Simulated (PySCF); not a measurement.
Isomers of [C5H6NO2S]-. Method used: TDDFT wB97X-D/def2-SVPD, vertical, gas phase, core orbitals frozen in the response (PySCF). Geometries: GFN2-xTB; one conformer of each isolated species. Triplets are in the Tamm–Dancoff approximation. 'Strongest' means the level of largest summed f among the lowest 8 singlets; it needn't be the same kind of state in each. Ions are computed without counter-ions or solvent.

Question: Rank by computed lowest triplet energy, highest first.
A. `C/N=C/C(=C/[S-])C(=O)O`
B. `C=N/C(=C\C(=O)[S-])OC`
C. `C=N/C(=C/C(=O)[S-])OC`
D. `C/N=C/C(=C\[S-])C(O)=O`

Answer: D (2.59 eV), A (2.43 eV), C (2.25 eV), B (1.40 eV).

```
                SMILES  T1 (eV)  S1 (eV)  strongest (eV)  HOMO (eV)  f (strongest)    S1 mainly
C/N=C/C(=C\[S-])C(=O)O     2.59     3.06            3.93      -3.28           0.40  H-1→L (98%)
C/N=C/C(=C/[S-])C(=O)O     2.43     2.70            3.94      -3.13           0.46    H→L (97%)
 C=N/C(=C/C(=O)[S-])OC     2.25     3.07            5.10      -3.02           0.23    H→L (72%)
 C=N/C(=C\C(=O)[S-])OC     1.40     2.45            4.57      -2.22           0.17    H→L (84%)
```

H and L stand for HOMO and LUMO.

Time and hardware: 4 timed runs behind this (TDDFT wB97X-D/def2-SVPD; inputs of 15 atoms) needed 69 s to 1.8 min of wall time each, on one thread of Arm Neoverse N1 or Arm Neoverse V1. The hosts were shared with other jobs, which can slow a run.
